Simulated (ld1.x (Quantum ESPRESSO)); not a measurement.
# Pseudopotential generation for erbium (Er): RRKJ, PBE, scalar-relativistic.

- Element: Er
- Generator: ld1.x (Quantum ESPRESSO) 7.5
- Type: norm-conserving RRKJ (Kleinman–Bylander form)
- Functional: PBE
- Relativity: scalar-relativistic
- Frozen core: [Kr] 4d10 5s2
- Valence charge: 20
- Reference configuration: 4f12 5p6 5d0 6s0 6p0 (charge +2)
- Partial waves: 5p (bound): rc 0.55 bohr; 5d (bound, empty): rc 2.85 bohr; 4f (bound): rc 1.15 bohr; 6s (bound, empty): rc 2.80 bohr
- Local potential: the s channel
- Core correction: none
- rho0: 0.01

All-electron outer shells of the reference configuration (PBE, scalar-relativistic, ld1.x):

```csv
shell,level (eV),outermost node (bohr),outermost maximum (bohr)
4d,-179.63,0.25,0.51
5s,-66.32,0.60,1.11
5p,-40.77,0.65,1.28
4f,-17.44,–,0.51
6s,-14.88,1.50,2.98
5d,-13.48,0.73,1.88
6p,-10.30,1.80,3.69
```

Question: Does the generator finish with these settings?

Answer: No. ld1.x (Quantum ESPRESSO) 7.5 stopped with "compute_phi: phi has nodes before r_c": the RRKJ expansion in Bessel functions gave a pseudo-wave with a node inside its radius. The 5p radius of 0.55 bohr lies inside the outermost node of the all-electron wave at 0.65 bohr. Before that it printed "This function has    1 nodes for 0 < r <    0.552".

Timing: the calculation behind this lasted 0.14 s of wall time on one thread (processor not recorded).
